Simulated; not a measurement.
All-electron atom: Md67+ in [Ar] 3d10 4s2 4p4. All-electron calculation, non-relativistic Kohn-Sham, PBE, spin-polarised, spherical densities, point nucleus; open shells are filled with parallel spins first (spin-orbit coupling, left out, can overturn this in heavy ions); relativity is left out, which matters for an element this heavy. Program: a radial shooting solver on a logarithmic mesh with Libxc functionals.

Radial electron density D(r) = 4 pi r^2 rho(r):

r (bohr)  D(r) (e/bohr)  spin D(r)
0.001845          22.03   0.000552
0.002327          31.79    0.00152
0.002958          45.25    0.00402
0.003761          62.23     0.0101
0.004781          82.01     0.0243
0.006029          101.8     0.0548
0.007665          119.4      0.121
0.009744          130.0      0.255
0.01239           131.0      0.503
0.01562           125.5      0.892
0.01986           122.6       1.44
0.02525           133.8       1.97
0.03209           160.1       2.10
0.04047           182.7       1.48
0.05145           180.2      0.334
0.06541           156.8      0.160
0.08315           149.8       2.20
0.1049            166.1       4.16
0.1333            154.6       2.32
0.1695            94.06    0.00744
0.2154            47.97       4.81
0.2717            37.54       10.3
0.3454            22.63       7.20
0.4391            5.784       1.86
0.5582           0.5056      0.163
0.7039          0.01398    0.00455

D(r) has 3 maxima, at r = 0.0113, 0.0449, 0.114 bohr, and minima at 0.0191, 0.0774 bohr, inside which lie 1.92, 11.33 electrons.

Time and hardware: the run behind this needed 0.14 s (wall time) on one thread (processor not recorded).
